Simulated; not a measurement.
Gas-phase electronic energies from the program, PBE0-D4/def2-TZVP geometries. CCSD(T)/CBS is the MP2 limit (def2-TZVPP, def2-QZVPP) plus CCSD(T) − MP2 in def2-TZVPP, frozen cores. DFT in def2-TZVPP. B3LYP here is the variant with VWN-RPA as its local correlation; programs differ in this. For Mg outer-core shells are correlated without core-valence functions, which leaves a few kJ/mol of doubt a bond. One conformer a species, not always the lowest.

Consider the ligand exchange at the Si–C bond: `C=CC[SiH3]` + `[OH][Mg][Cl]` → `[SiH3][O][Mg][Cl]` + propene.

```csv
level,ΔE (kJ/mol)
r2SCANh-D4,-123.8
r2SCAN0-D4,-124.9
B2PLYP,-129.9
r2SCAN,-124.1
B3LYP,-129.8
r2SCANh,-124.8
HF/def2-TZVPP,-149.0
MP2/CBS(def2),-125.2
```

Problem. What does CCSD(T)/CBS give? (Best estimate.)

Solution. The calculation gave: -126.6 kJ/mol. The listed levels differ from it by 2.8, 1.7, -3.3, 2.5, -3.2, 1.8, -22.4, 1.4 kJ/mol.

Largest T1 diagnostic among the species: 0.011.

Leaving LDA and LC-ωPBE aside and taking each functional with its dispersion term where it has one, the values, not all of them listed here, spread over 24.2 kJ/mol, from BHLYP-D4 to revPBE-D4. LDA lies +5.1 kJ/mol from PBE without D4. From PBE to PBE0 (25 % exact exchange), in def2-TZVPP and without D4, ΔE moves by −5.2 kJ/mol.

CCSD(T)/CBS has its own doubt, a few kJ/mol and more with outer-core shells, so smaller differences from it don't rank the levels.

Wall-clock times of runs on species here (4 to 12 atoms): revPBE-D4/def2-TZVPP single point (4 runs), 0.5 to 3.6 s each; PBE0-D4/def2-TZVP vibrational analysis (4 runs), 8.5 s to 3.1 min each. They ran on 2 to 4 threads of Arm Neoverse N1 or Arm Neoverse V1 (where recorded). Some hosts were shared, so the times are rough. The program was a development build.
